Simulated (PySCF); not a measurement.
Compound: C5H12Si.
Cartesian coordinates in Å at the PBE0-D3(BJ)/def2-SVP level; atoms count from 1:
```xyz
18
C5H12Si angstrom
C     -0.9008   -2.0602   -0.4674
C     -1.1136   -0.6086   -0.7424
C     -0.6007    0.4341   -0.0663
C     -0.9020    1.8463   -0.4753
C      0.3345    0.2902    1.1047
Si     2.1396    0.1825    0.5422
H     -1.8512   -2.5600   -0.2119
H     -0.5084   -2.5773   -1.3589
H     -0.1952   -2.2431    0.3547
H     -1.7687   -0.3769   -1.5910
H     -1.3971    2.3961    0.3435
H      0.0240    2.3996   -0.7086
H     -1.5536    1.8849   -1.3596
H      0.1171   -0.6071    1.7055
H      0.2398    1.1537    1.7841
H      3.0637    0.1645    1.7201
H      2.4895    1.3575   -0.3143
H      2.3544   -1.0651   -0.2518
```

The closed-shell ground state was solved at several levels (PySCF, density fitting, gas phase, non-relativistic).

```tsv
level	basis functions	HOMO (eV)	LUMO (eV)	gap (eV)	dipole (D)
CAM-B3LYP/def2-SVPD	220	-7.80	1.14	8.94	0.62
PBE0/pcSseg-1	169	-6.53	0.50	7.03	0.60
```

Q: Estimate the row for KT3/pcSseg-1, a basis of 169 functions; the other rows only guide the guess.

A: HOMO -5.49 eV, LUMO -0.44 eV, gap 5.05 eV, dipole 0.59 D.

Q: Over all these levels, which gives the widest orbital gap and which the narrowest?

A: CAM-B3LYP/def2-SVPD (range-separated hybrid) has the widest, 8.94 eV, and KT3/pcSseg-1 (GGA) the narrowest, 5.05 eV. Functional and basis both differ between the two, so the spread mixes both effects.

Q: How far do the dipole and the HOMO energy spread over the levels?

A: The dipole runs from 0.59 to 0.62 D (mean 0.60 D) and the HOMO from -7.80 to -5.49 eV.

One conformer stands for the species.

Wall-clock times with 18 atoms in the input: PBE0/pcSseg-1 NMR shielding, 24 s; KT3/pcSseg-1 NMR shielding, 32 s; TDDFT CAM-B3LYP/def2-SVPD, 1.7 min. They ran on one thread of Arm Neoverse V1. This isn't a like-for-like benchmark. The hosts were shared with other jobs, which can slow a run.
